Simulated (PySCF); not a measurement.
Intended: propane (C3H8), singlet, geometry from GFN2-xTB, CASSCF(8,9)/6-31G* (PySCF).

The PySCF input:
```python
from pyscf import gto, scf, mcscf
import numpy

mol = gto.Mole()
mol.atom = '''
    C     0.000198   -0.009595    0.592623
    C     0.002038    1.264737   -0.242641
    C    -0.002214   -1.256219   -0.283457
    H    -0.881253   -0.018555    1.237812
    H     0.882081   -0.021519    1.237175
    H     0.003748    2.144356    0.397126
    H    -0.003506   -2.156089    0.327498
    H     0.883679    1.301209   -0.879153
    H    -0.879935    1.304174   -0.878516
    H    -0.884281   -1.272075   -0.920227
    H     0.879333   -1.275039   -0.920865
'''
mol.basis = '6-31g*'
mol.charge = 0
mol.spin = 0
mol.verbose = 4
mol.build()

mf = scf.RHF(mol)
mf.kernel()
mc = mcscf.CASSCF(mf, 9, 9)
mc.fix_spin_(ss=0.0)
mc.kernel()
occ = numpy.linalg.eigvalsh(mc.fcisolver.make_rdm1(mc.ci, mc.ncas, mc.nelecas))[::-1]
ss = mc.fcisolver.spin_square(mc.ci, mc.ncas, mc.nelecas)[0]
print('natural occupations', occ.round(4), ' <S^2>', round(ss, 4))
```

It wrote (shortened):

```
ecp = {}

******** <class 'pyscf.scf.hf.RHF'> ********
method = RHF
initial guess = minao
damping factor = 0
level_shift factor = 0
DIIS = <class 'pyscf.scf.diis.CDIIS'>
diis_start_cycle = 1
diis_space = 8
diis_damp = 0
SCF conv_tol = 1e-09
SCF conv_tol_grad = None
SCF max_cycles = 50
direct_scf = True
direct_scf_tol = 1e-13
Set gradient conv threshold to 3.16228e-05
Initial guess from minao.
init E= -118.531183637307
  HOMO = -0.36107563987178  LUMO = 0.154997351476077  gap/eV = 14.04306
cycle= 1 E= -118.235988725855  delta_E= 0.295  |g|= 0.27  |ddm|= 2.45
  HOMO = -0.473848827275853  LUMO = 0.226129349832937  gap/eV = 19.04738
cycle= 2 E= -118.260999882387  delta_E= -0.025  |g|= 0.0661  |ddm|= 0.241
  HOMO = -0.465274050603783  LUMO = 0.234663654602321  gap/eV = 19.04628
cycle= 3 E= -118.262594135013  delta_E= -0.00159  |g|= 0.0137  |ddm|= 0.0782
  HOMO = -0.469679125545979  LUMO = 0.233114789256984  gap/eV = 19.12400
cycle= 4 E= -118.26264614501  delta_E= -5.2e-05  |g|= 0.00234  |ddm|= 0.0139
  HOMO = -0.469561915368202  LUMO = 0.233165953067204  gap/eV = 19.12220
cycle= 5 E= -118.262648267078  delta_E= -2.12e-06  |g|= 0.000355  |ddm|= 0.00388
  HOMO = -0.46960189264651  LUMO = 0.233143082994858  gap/eV = 19.12266
cycle= 6 E= -118.262648331511  delta_E= -6.44e-08  |g|= 6.5e-05  |ddm|= 0.000758
  HOMO = -0.469603367522669  LUMO = 0.233138768622208  gap/eV = 19.12259
cycle= 7 E= -118.262648333907  delta_E= -2.4e-09  |g|= 1.34e-05  |ddm|= 0.000143
  HOMO = -0.469601974152819  LUMO = 0.233138684512233  gap/eV = 19.12255
cycle= 8 E= -118.262648334003  delta_E= -9.53e-11  |g|= 2.98e-06  |ddm|= 3.1e-05
  HOMO = -0.469601975094305  LUMO = 0.233138479381937  gap/eV = 19.12254
Extra cycle  E= -118.262648334006  delta_E= -3.75e-12  |g|= 1.18e-06  |ddm|= 4.48e-06
converged SCF energy = -118.262648334006
Traceback (most recent call last):
  File "input.py", line 28, in <module>
  File "site-packages/pyscf/mcscf/mc1step.py", line 870, in kernel
  File "site-packages/pyscf/mcscf/casci.py", line 875, in check_sanity
  File "site-packages/pyscf/mcscf/casci.py", line 825, in ncore
AssertionError
```

Why isn't this the intended calculation, and what should change?

The active electrons leave an odd number for the core. The run stops with an error: `AssertionError`. Mend: 8 active electrons.
```diff
 mf.kernel()
-mc = mcscf.CASSCF(mf, 9, 9)
+mc = mcscf.CASSCF(mf, 9, 8)
 mc.fix_spin_(ss=0.0)
```
The mended run converges to -118.35190 Eh.
